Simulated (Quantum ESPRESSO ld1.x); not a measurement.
Input (ld1.x (Quantum ESPRESSO 7.5)):

```
 &input
    zed=49.0,
    iswitch=1,
    rel=1,
    lsd=1,
    dft='PZ',
    config='[Kr] 4d10 5s1',
    latt=1,
    prefix='ld1',
    max_out_wfc=37,
    file_charge='ld1.rho',
 /
```

Command: `OMP_NUM_THREADS=1 ld1.x < ld1.in > ld1.out`

Standard output:

```
     Program LD1 v.7.5 starts

     --------------------------- All-electron run ----------------------------

     scalar relativistic calculation

     atomic number is 49.00
     dft =PZ   lsd =1 sic =0 latt =1  beta=0.20 tr2=1.0E-14
     Exchange-correlation= PZ
                           (   1   1   0   0   0   0   0)
     mesh =2063 r(mesh) =  99.90100 a.u. xmin = -8.00 dx = 0.00800
     1 Ry =  13.60569312 eV, c = 137.03599908

     n l     nl                  e(Ry)          e(Ha)          e(eV)
     1 0     1S 1( 1.00)     -2038.8965     -1019.4482    -27740.5994
     2 0     2S 1( 1.00)      -306.5499      -153.2750     -4170.8241
     2 1     2P 1( 3.00)      -275.4624      -137.7312     -3747.8576
     3 0     3S 1( 1.00)       -59.2757       -29.6378      -806.4865
     3 1     3P 1( 3.00)       -49.0943       -24.5471      -667.9619
     4 0     4S 1( 1.00)       -10.1854        -5.0927      -138.5790
     4 1     4P 1( 3.00)        -7.1401        -3.5700       -97.1453
     3 2     3D 1( 5.00)       -33.2382       -16.6191      -452.2282
     4 2     4D 1( 5.00)        -2.7694        -1.3847       -37.6796
     5 0     5S 1( 1.00)        -1.9237        -0.9619       -26.1733
     1 0     1S 2( 1.00)     -2038.8936     -1019.4468    -27740.5610
     2 0     2S 2( 1.00)      -306.5484      -153.2742     -4170.8038
     2 1     2P 2( 3.00)      -275.4609      -137.7305     -3747.8366
     3 0     3S 2( 1.00)       -59.2732       -29.6366      -806.4536
     3 1     3P 2( 3.00)       -49.0918       -24.5459      -667.9285
     4 0     4S 2( 1.00)       -10.1801        -5.0900      -138.5069
     4 1     4P 2( 3.00)        -7.1335        -3.5667       -97.0555
     3 2     3D 2( 5.00)       -33.2359       -16.6179      -452.1973
     4 2     4D 2( 5.00)        -2.7565        -1.3783       -37.5047
     5 0     5S 2( 0.00)        -1.9049        -0.9524       -25.9170

     final scf error:  5.7E-15 reached in  27 iterations

     Etot =  -11751.220147 Ry,   -5875.610074 Ha, -159883.495141 eV
     Total magnetization:    1.00 Bohr mag.

     Ekin =   12244.287033 Ry,    6122.143516 Ha,  166592.011874 eV
     Encl =  -28357.662253 Ry,  -14178.831127 Ha, -385825.650302 eV
     Eh   =    4669.640602 Ry,    2334.820301 Ha,   63533.697020 eV
     Exc  =    -307.485528 Ry,    -153.742764 Ha,   -4183.553733 eV

     normalization and overlap integrals

     s(1S/1S) =  1.000000  <r> =   0.0297  <r2> =    0.0012  r(max) =   0.0193
     s(1S/2S) = -0.012626
     s(1S/3S) = -0.005259
     s(1S/4S) = -0.002330
     s(1S/5S) = -0.000751
     s(2S/2S) =  1.000000  <r> =   0.1286  <r2> =    0.0195  r(max) =   0.1086
     s(2S/3S) = -0.003220
     s(2S/4S) = -0.001375
     s(2S/5S) = -0.000440
     s(2P/2P) =  1.000000  <r> =   0.1122  <r2> =    0.0154  r(max) =   0.0868
     s(2P/3P) = -0.002633
     s(2P/4P) = -0.001040
     s(3S/3S) =  1.000000  <r> =   0.3492  <r2> =    0.1395  r(max) =   0.3148
     s(3S/4S) = -0.000915
     s(3S/5S) = -0.000287
     s(3P/3P) =  1.000000  <r> =   0.3476  <r2> =    0.1402  r(max) =   0.3098
     s(3P/4P) = -0.000764
     s(4S/4S) =  1.000000  <r> =   0.8473  <r2> =    0.8135  r(max) =   0.7712
     s(4S/5S) = -0.000176
     s(4P/4P) =  1.000000  <r> =   0.9209  <r2> =    0.9712  r(max) =   0.8156
     s(3D/3D) =  1.000000  <r> =   0.3246  <r2> =    0.1252  r(max) =   0.2577
     s(3D/4D) = -0.000479
     s(4D/4D) =  1.000000  <r> =   1.1744  <r2> =    1.6522  r(max) =   0.9270
     s(5S/5S) =  1.000000  <r> =   2.4240  <r2> =    6.6356  r(max) =   2.0963
     s(1S/1S) =  1.000000  <r> =   0.0297  <r2> =    0.0012  r(max) =   0.0193
     s(1S/2S) = -0.012626
     s(1S/3S) = -0.005259
     s(1S/4S) = -0.002331
     s(1S/5S) = -0.000742
     s(2S/2S) =  1.000000  <r> =   0.1286  <r2> =    0.0195  r(max) =   0.1086
     s(2S/3S) = -0.003220
     s(2S/4S) = -0.001375
     s(2S/5S) = -0.000435
     s(2P/2P) =  1.000000  <r> =   0.1122  <r2> =    0.0154  r(max) =   0.0868
     s(2P/3P) = -0.002633
     s(2P/4P) = -0.001041
     s(3S/3S) =  1.000000  <r> =   0.3492  <r2> =    0.1394  r(max) =   0.3148
     s(3S/4S) = -0.000915
     s(3S/5S) = -0.000284
     s(3P/3P) =  1.000000  <r> =   0.3476  <r2> =    0.1402  r(max) =   0.3098
     s(3P/4P) = -0.000765
     s(4S/4S) =  1.000000  <r> =   0.8470  <r2> =    0.8129  r(max) =   0.7712
     s(4S/5S) = -0.000174
     s(4P/4P) =  1.000000  <r> =   0.9202  <r2> =    0.9696  r(max) =   0.8156
     s(3D/3D) =  1.000000  <r> =   0.3246  <r2> =    0.1252  r(max) =   0.2577
     s(3D/4D) = -0.000480
     s(4D/4D) =  1.000000  <r> =   1.1716  <r2> =    1.6446  r(max) =   0.9270
     s(5S/5S) =  1.000000  <r> =   2.4420  <r2> =    6.7356  r(max) =   2.1131

     ------------------------ End of All-electron run ------------------------
```

Run on one thread of a shared host, so times are rough (Intel(R) Xeon(R) Processor @ 2.60GHz): 0.56 s of CPU time, 1.2 s wall, 27 iterations on 2063 mesh points.
